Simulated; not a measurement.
Reactions of `FBC(F)Cl`.

Gas-phase electronic energies from the program, PBE0-D4/def2-TZVP geometries. CCSD(T)/CBS adds triple-zeta CCSD(T) − MP2 to the extrapolated MP2 energy (def2 sets, frozen cores). This one scheme is used for every species. DFT in def2-TZVPP. B3LYP here is the variant with VWN-RPA as its local correlation; programs differ in this. Elements past krypton have def2 core potentials. For Ga, In, Te outer-core shells are correlated without core-valence functions, which leaves a few kJ/mol of doubt a bond. Scalar relativity is left out up to krypton. Each species was taken in one conformer, which may not be the lowest. Close contacts that the SMILES don't draw, and that count in the energies: Cl···B 2.18 Å in `B[SiH](N)Cl`; Cl···B 2.15 Å in `BC(F)Cl`.

| reaction | MP2/CBS(def2) (eV) | B3LYP-D4 (eV) | r2SCAN-D4 (eV) | CCSD(T)/CBS(def2) (eV) |
| --- | --- | --- | --- | --- |
| `FBC(F)Cl` + H₂Te → `FC(Cl)[TeH]` + `BF` | 0.43 | 0.56 | 0.63 | 0.51 |
| `FBC(F)Cl` + `F[SiH2][AlH2]` → `F[BH][AlH2]` + `F[SiH2]C(F)Cl` | 0.53 | 0.57 | 0.62 | 0.54 |
| `FBC(F)Cl` + `C#CC=S` → `C#CBF` + `FC(Cl)C=S` | -0.41 | -0.30 | -0.28 | -0.41 |
| `FBC(F)Cl` + `[OH][InH2]` → `FB[O][InH2]` + `FCCl` | -1.86 | -1.80 | -1.81 | -1.85 |
| `FBC(F)Cl` + `[F][GaH2]` → `F[BH][GaH][F]` + `FCCl` | 0.25 | 0.25 | 0.30 | 0.22 |
| `FBC(F)Cl` + `B[SiH](N)Cl` → `N[SiH](Cl)BF` + `BC(F)Cl` | -0.11 | -0.11 | -0.06 | -0.12 |

Largest T1 diagnostic: 0.017, for `[OH][InH2]`.

Wall-clock times of runs on species here (3 to 9 atoms): PBE0-D4/def2-TZVPP single point (18 runs), 0.25 to 7.5 s each; r2SCAN-D4/def2-TZVPP single point (18 runs), 0.6 to 11 s each; PBE0-D4/def2-TZVP relaxation (17 runs), 1.4 s to 1.9 min each; PBE0-D4/def2-TZVP vibrational analysis (18 runs), 1.5 s to 4.6 min each. They ran on 2 to 4 threads of various AMD EPYC and Arm Neoverse processors (where recorded). Some hosts were shared with other jobs. The program was a development build.
